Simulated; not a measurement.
`C[CH2][Al]([NH2])[CH](C)C` + H₂ → `C[CH](C)[AlH][NH2]` + `CC`  (hydrogenolysis of the Al–C bond)

Isolated molecules relaxed with PBE0-D4/def2-TZVP; ΔE leaves out vibrations. CBS: MP2 limit from def2 TZ/QZ plus the TZ coupled-cluster correction, frozen cores. This one scheme is used for every species. DFT in def2-TZVPP. One conformer a species, not always the lowest.

CCSD(T)/CBS gives -34.8 kJ/mol.

(1) Another level gave -36.9 kJ/mol. Which?
A. HF/def2-TZVPP
B. r2SCAN/def2-TZVPP
C. CAM-B3LYP-D4/def2-TZVPP
D. CAM-B3LYP/def2-TZVPP

Largest T1 diagnostic among the species: 0.010.

Answers

(1) B. r2SCAN -36.9, CAM-B3LYP-D4 -41.9, HF/def2-TZVPP -67.9, CAM-B3LYP -49.6 kJ/mol.

Leaving LDA and LC-ωPBE aside and taking each functional with its dispersion term where it has one, the values, not all of them listed here, spread over 23.0 kJ/mol, from B97M-V to revPBE-D4. LDA lies +5.1 kJ/mol from PBE without D4. From PBE to PBE0 (25 % exact exchange), in def2-TZVPP and without D4, ΔE moves by −4.0 kJ/mol.

CCSD(T)/CBS has its own doubt, a few kJ/mol and more with outer-core shells, so smaller differences from it don't rank the levels.

Wall times of runs on species here: LC-wPBE/def2-TZVPP single point (2 runs), 9.5 to 30 s each. They ran on one NVIDIA H100 GPU, with 2 to 3 threads of AMD EPYC 7R13 (where recorded). Some shared hosts and GPUs; development build.
